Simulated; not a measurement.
Species: Fr XI. Configuration: [Xe] 4f14 5d9 (the NIST ground configuration). Calculated with a radial shooting solver on a logarithmic mesh with Libxc functionals: non-relativistic Kohn-Sham, PBE, spin-polarised, spherical densities, point nucleus; open shells are filled with parallel spins first (spin-orbit coupling, left out, can overturn this in heavy ions); relativity is left out, which matters for an element this heavy.

Normalised radial functions P(r) = r R(r), r in bohr:

r         5s down  5p down  5d down
0.001967   0.1063   0.0057   0.0001
0.002254   0.1187   0.0074   0.0001
0.002603   0.1327   0.0097   0.0001
0.002982   0.1467   0.0125   0.0002
0.003417   0.1613   0.0161   0.0003
0.003914   0.1761   0.0207   0.0004
0.004485   0.1908   0.0265   0.0007
0.005138   0.2047   0.0337   0.0010
0.005886   0.2172   0.0428   0.0014
0.006744   0.2272   0.0541   0.0021
0.007726   0.2336   0.0680   0.0031
0.008852   0.2351   0.0848   0.0045
0.01014    0.2300   0.1050   0.0065
0.01162    0.2166   0.1288   0.0094
0.01331    0.1933   0.1564   0.0135
0.01525    0.1584   0.1875   0.0192
0.01747    0.1110   0.2217   0.0271
0.02002    0.0507   0.2575   0.0379
0.02293   -0.0213   0.2930   0.0524
0.02628   -0.1023   0.3251   0.0717
0.0301    -0.1871   0.3495   0.0967
0.03449   -0.2680   0.3609   0.1284
0.03951   -0.3345   0.3533   0.1673
0.04563   -0.3759   0.3173   0.2165
0.05228   -0.3742   0.2517   0.2691
0.0599    -0.3223   0.1528   0.3247
0.06862   -0.2154   0.0231   0.3783
0.07862   -0.0584  -0.1280   0.4221
0.09007    0.1314  -0.2829   0.4462
0.1032     0.3229  -0.4161   0.4389
0.1182     0.4744  -0.4972   0.3891
0.1355     0.5409  -0.4967   0.2888
0.1552     0.4868  -0.3952   0.1372
0.1778     0.3009  -0.1928  -0.0558
0.2037     0.0075   0.0833  -0.2675
0.2334    -0.3301   0.3787  -0.4636
0.2674    -0.6212   0.6206  -0.6031
0.3063    -0.7715   0.7355  -0.6470
0.3509    -0.7144   0.6724  -0.5691
0.4021    -0.4382   0.4223  -0.3657
0.4606     0.0051   0.0256  -0.0593
0.5278     0.5128  -0.4361   0.3037
0.6046     0.9637  -0.8630   0.6627
0.6927     1.2576  -1.1665   0.9567
0.8        1.3429  -1.2950   1.1446
0.9166     1.2244  -1.2315   1.1824
1.05       0.9780  -1.0331   1.0937
1.203      0.6873  -0.7689   0.9129
1.378      0.4240  -0.5069   0.6879
1.579      0.2278  -0.2942   0.4662
1.809      0.1054  -0.1487   0.2816
2.073      0.0412  -0.0644   0.1494
2.375      0.0133  -0.0233   0.0682
2.721      0.0035  -0.0069   0.0263
3.117      0.0007  -0.0016   0.0083

5s down: eigenvalue -310.83 eV, 4 radial nodes at r = 0.0221, 0.0821, 0.204, 0.460 bohr, <r> = 0.830 bohr, 90 % of the charge inside 1.17 bohr. 5p down: eigenvalue -268.25 eV, 3 radial nodes at r = 0.0701, 0.196, 0.464 bohr, <r> = 0.870 bohr, 90 % of the charge inside 1.23 bohr. 5d down: eigenvalue -194.85 eV, 2 radial nodes at r = 0.171, 0.471 bohr, <r> = 0.977 bohr, 90 % of the charge inside 1.41 bohr.

The run behind this took 0.22 s on one thread (processor not recorded).
